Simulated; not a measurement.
`C[Si](O)(S)BF` + `FC(F)(F)O[SiH3]` → `FBOC(F)(F)F` + `C[Si](O)([SiH3])S`  (redistribution)

Gas-phase electronic energies from the program, PBE0-D4/def2-TZVP geometries. CCSD(T)/CBS adds triple-zeta CCSD(T) − MP2 to the extrapolated MP2 energy (def2 sets, frozen cores). Functionals use def2-TZVPP. Each species was taken in one conformer, which may not be the lowest.

`C[Si](O)(S)BF`:

Cartesian coordinates in Å:
```
C -1.294 0.458 -1.035
Si 0.218 -0.125 -0.116
O 1.578 -0.110 -1.047
S -0.296 -2.116 0.531
B 0.596 0.875 1.604
F 1.807 0.861 2.134
H -2.161 0.496 -0.371
H -1.533 -0.210 -1.867
H -1.130 1.460 -1.440
H 1.604 -0.697 -1.805
H 0.869 -2.324 1.168
H -0.258 1.433 2.244
```

`FC(F)(F)O[SiH3]`:

Cartesian coordinates in Å:
```
F -0.890 -1.276 1.394
C 0.132 -0.425 1.248
F -0.317 0.789 1.613
F 1.082 -0.781 2.102
O 0.607 -0.430 0.008
Si -0.036 0.378 -1.316
H 0.273 1.822 -1.214
H -1.500 0.160 -1.365
H 0.648 -0.236 -2.471
```

`FBOC(F)(F)F`:

Cartesian coordinates in Å:
```
F -0.966 2.161 -0.947
B -0.443 0.964 -0.835
O -0.218 0.535 0.445
C 0.316 -0.678 0.708
F 0.418 -0.821 2.017
F -0.446 -1.663 0.234
F 1.528 -0.807 0.173
H -0.188 0.308 -1.794
```

`C[Si](O)([SiH3])S`:

Cartesian coordinates in Å:
```
C 0.120 -0.875 1.643
Si -0.022 0.360 0.254
O -1.308 1.378 0.443
Si -0.313 -0.613 -1.852
S 1.839 1.432 0.313
H -0.809 -1.443 1.738
H 0.311 -0.373 2.596
H 0.936 -1.577 1.458
H -1.251 2.024 1.151
H -1.648 -1.257 -1.987
H 0.736 -1.647 -2.064
H -0.174 0.428 -2.908
H 1.582 2.163 -0.785
```

```json
{"level": "ωB97X-V", "ΔE (kJ/mol)": "-74.4"}
{"level": "B2PLYP", "ΔE (kJ/mol)": "-73.3"}
{"level": "MP2/def2-TZVPP", "ΔE (kJ/mol)": "-74.8"}
{"level": "SCS-MP2/def2-TZVPP", "ΔE (kJ/mol)": "-70.0"}
{"level": "CCSD(T)/def2-TZVPP", "ΔE (kJ/mol)": "-76.7"}
{"level": "MP2/def2-QZVPP", "ΔE (kJ/mol)": "-73.5"}
{"level": "SCS-MP2/def2-QZVPP", "ΔE (kJ/mol)": "-69.0"}
{"level": "MP2/CBS(def2)", "ΔE (kJ/mol)": "-73.0"}
```

Question: What does CCSD(T)/CBS give? (An estimate is asked.)

Answer: Computed: -74.9 kJ/mol. The listed levels differ from it by 0.5, 1.6, 0.1, 4.9, -1.8, 1.4, 5.9, 1.9 kJ/mol.

Largest T1 diagnostic among the species: 0.013.

In def2-TZVPP, CCSD(T) changes the Hartree–Fock value by −8.8 kJ/mol (the triples alone add −1.8 kJ/mol) and MP2 changes it by −6.9 kJ/mol.

CCSD(T)/CBS has its own doubt, a few kJ/mol and more with outer-core shells, so smaller differences from it don't rank the levels.

Wall-clock times of runs on species here (8 to 13 atoms): PBE0-D4/def2-TZVPP single point (4 runs), 1.6 to 4.1 s each on 2 to 4 threads, plus one NVIDIA H100 GPU for one of the runs; MP2/def2-QZVPP single point (4 runs), 3.4 to 30 s each on 2 to 4 threads, plus one NVIDIA H100 GPU for one of the runs; PBE0-D4/def2-TZVP relaxation (4 runs), 16 to 48 s each on 2 to 4 threads, plus one NVIDIA H100 GPU for one of the runs; CCSD(T)/def2-TZVPP single point (4 runs), 4.1 s to 4.6 min each on 2 to 4 threads, plus one NVIDIA H100 GPU for one of the runs. They ran on various AMD EPYC, Arm Neoverse and Intel Xeon processors. The hosts and some GPUs were shared, and the program was a development build.
